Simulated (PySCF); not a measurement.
CHOS (SMILES O=C=[SH+]), charge +1, singlet, geometry from GFN2-xTB.

Input for PySCF:
```python
from pyscf import gto, scf, cc

mol = gto.M(
    atom='''
O     1.65943916   -0.41995957    0.20770173
C     0.57320951   -0.15369142    0.08329200
S    -0.95546310    0.29395335   -0.18938823
H    -1.42736083   -0.42142851    0.86884578
''',
    basis='def2-svp',
    charge=1,
    verbose=4,
)

mf = scf.RHF(mol)
mf.kernel()

mycc = cc.CCSD(mf)
mycc.diis_space = 3
mycc.kernel()
et = mycc.ccsd_t()
print('E(CCSD(T)) = %.10f' % (mycc.e_tot + et))
mf.analyze()
```

Question: Estimate the nuclear repulsion energy that PySCF with CCSD(T)/def2-SVP returns for this input.

Answer: 87.7575 Eh

Question: Estimate the total energy that CCSD(T)/def2-SVP returns for this input.

Answer: -510.7843 Eh

Question: Predict the coupled-cluster correlation energy (without the perturbative part) from CCSD(T)/def2-SVP.

Answer: -0.4607 Eh
